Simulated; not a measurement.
Isolated molecules relaxed with PBE0-D4/def2-TZVP; ΔE leaves out vibrations. CCSD(T)/CBS is the MP2 limit (def2-TZVPP, def2-QZVPP) plus CCSD(T) − MP2 in def2-TZVPP, frozen cores. Functionals use def2-TZVPP. For Ge, V outer-core shells are correlated without core-valence functions, which leaves a few kJ/mol of doubt a bond. Scalar relativity is left out up to krypton. Each species was taken in one conformer, which may not be the lowest.

Reaction (redistribution): `[O]=[V]([OH])([OH])[F]` + `CC#[C][GeH3]` → `[CH3][V](=[O])([OH])[OH]` + `FC#[C][GeH3]`

`[O]=[V]([OH])([OH])[F]`:

```xyz
7

O    -1.543   -0.432    0.003
V    -0.168    0.287    0.025
O     0.692   -0.079   -1.457
O     0.756   -0.285    1.399
F    -0.420    1.997    0.153
H     0.294   -0.592   -2.166
H     0.388   -0.896    2.044
```

`CC#[C][GeH3]`:

```xyz
10

C     0.565    1.644   -1.451
C     0.203    0.595   -0.521
C    -0.100   -0.281    0.255
Ge   -0.570   -1.658    1.463
H     1.586    1.505   -1.815
H     0.507    2.625   -0.973
H    -0.104    1.648   -2.314
H    -2.041   -1.493    1.871
H     0.325   -1.568    2.706
H    -0.371   -3.018    0.780
```

`[CH3][V](=[O])([OH])[OH]`:

Z-matrix (Å, degrees):
```
C
V 1 2.013
H 1 1.091 2 108.4
H 1 1.092 2 108.4 3 119.3
H 1 1.093 2 109.6 3 -120.4
O 2 1.554 1 104.7 3 -59.6
O 2 1.766 1 105.5 3 -176.5
O 2 1.766 1 105.5 3 57.3
H 7 0.961 2 122.5 1 -73.9
H 8 0.961 2 122.5 1 73.9
```

`FC#[C][GeH3]`:

```xyz
7

F     1.108   -2.970   -0.667
C     0.674   -1.806   -0.405
C     0.263   -0.704   -0.158
Ge   -0.385    1.032    0.232
H     0.778    1.885    0.752
H    -0.957    1.643   -1.053
H    -1.480    0.921    1.299
```

Q: Is it downhill or uphill in electronic energy at CCSD(T)/CBS, and by how much? (An estimate is asked.)

A: The calculation gave: Uphill: ΔE = +2.92 eV.

Q: What do these levels give: PBE-D4, ωB97M-V, PBE, MP2/def2-TZVPP, CCSD/def2-TZVPP, MP2/CBS(def2)? (Estimate.)

A: The calculation gave: PBE-D4 3.00, ωB97M-V 2.91, PBE 3.00, MP2/def2-TZVPP 3.12, CCSD/def2-TZVPP 2.85, MP2/CBS(def2) 3.11 eV.

Largest T1 diagnostic among the species: 0.032, so the coupled-cluster value is less sure than usual.

From PBE to PBE0 (25 % exact exchange), in def2-TZVPP and without D4, ΔE moves by −0.05 eV. In def2-TZVPP, CCSD(T) changes the Hartree–Fock value by +0.04 eV (the triples alone add +0.08 eV) and MP2 changes it by +0.23 eV.

Wall-clock times of runs on species here (7 to 10 atoms): PBE-D4/def2-TZVPP single point (4 runs), 1.4 to 2.1 s each; PBE0-D4/def2-TZVPP single point (4 runs), 1.7 to 2.7 s each; wB97M-V/def2-TZVPP single point (4 runs), 5 to 11 s each; PBE0-D4/def2-TZVP relaxation (4 runs), 9 to 30 s each; PBE0-D4/def2-TZVP vibrational analysis (3 runs), 54 to 99 s each; CCSD(T)/def2-TZVPP single point (4 runs), 21 s to 3.1 min each. They ran on 2 to 4 threads of various AMD EPYC, Arm Neoverse and Intel Xeon processors (where recorded). Some hosts were shared, so the times are rough. The program was a development build.
